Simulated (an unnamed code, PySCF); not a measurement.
Two conformers of C4H6S (SMILES C=CSC=C), B3LYP-D3(BJ)/def2-TZVP minima.
Conformer 1 (charge 0, multiplicity 1):
```xyz
11

C      2.275    -0.319    -0.095
C      1.105     0.057     0.409
S      0.163     1.387    -0.241
C     -1.486     0.827    -0.035
C     -1.912    -0.405     0.233
H      2.874    -1.069     0.406
H      2.674     0.113    -1.003
H      0.704    -0.391     1.312
H     -2.189     1.644    -0.152
H     -2.969    -0.597     0.355
H     -1.241    -1.247     0.328
```
Conformer 2 (charge 0, multiplicity 1):
```xyz
11

C      2.6265    -0.1984    -0.3109
C      1.3369    -0.2776    -0.0003
S      0.0673     0.5692    -0.8650
C     -1.3615     0.0688     0.0206
C     -2.5970     0.4482    -0.2886
H      3.3595    -0.7479     0.2630
H      2.9894     0.4053    -1.1329
H      0.9965    -0.8892     0.8273
H     -1.1709    -0.5857     0.8633
H     -2.8113     1.1009    -1.1251
H     -3.4354     0.1065     0.3021
```

No zero-point or thermal terms.

Frozen-core correlation.

Run with the unnamed code (Gaussian basis) for Hartree–Fock, density functionals and correlated methods; PySCF for the dispersion terms.

**Question.** What electronic energy of conformer 2 less that of conformer 1 does r2SCAN-D4/def2-TZVPP give?

**Answer.** 0.5 kcal/mol

The unnamed code is a quantum-chemistry and plane-wave program.
